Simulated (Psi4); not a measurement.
C4F5, doublet, at a GFN2-xTB geometry. Base run: M06-2X/6-311G** in Psi4.

Input for Psi4:
```
memory 2 GB

molecule mol {
0 2
F    -0.105085    2.298875    0.458420
C     0.066113    1.023639    0.184984
C     1.141268    0.208469   -0.153520
F     2.419476    0.441951   -0.325461
C     0.367972   -0.944347   -0.243376
F     0.586646   -2.210911   -0.523199
C    -0.892854   -0.163092    0.120104
F    -1.501143   -0.506483    1.269069
F    -1.854893   -0.106544   -0.817625
}

set {
  basis 6-311g**
  reference uks
}

energy('m06-2x')
print_variables()
```

The base run was repeated with changes; each row names its change, and settings that it needs were set with it.

| change | ΔE vs base (eV) | <S^2> | SCF cycles | dipole (D) |
|---|---|---|---|---|
| base | 0.00 | 0.777 | 10 | 1.11 |
| charge = 1; multiplicity = 1 | 8.42 | 0.000 | 8 | - |
| charge = 1; multiplicity = 3 | 12.66 | 2.034 | 11 | - |
| charge = 0; multiplicity = 6 | 14.04 | 8.762 | 11 | 0.27 |
| charge = -1; multiplicity = 1 | -0.09 | 0.000 | 9 | - |
| charge = 2; multiplicity = 2 | 28.03 | 0.758 | 11 | - |
| charge = 0; multiplicity = 4 | 7.69 | 3.761 | 10 | 0.76 |

Open shells are given as the SCF converged; they aren't shown to be the lowest states, and a large step between rows can be another state.

All states are at the same geometry, so the differences are vertical. Another spin state of an ion may lie lower. Anions depend strongly on diffuse functions, and one that lies above the neutral species isn't bound at this level. A row whose <S^2> is well above S(S+1) is a mixture of spin states.
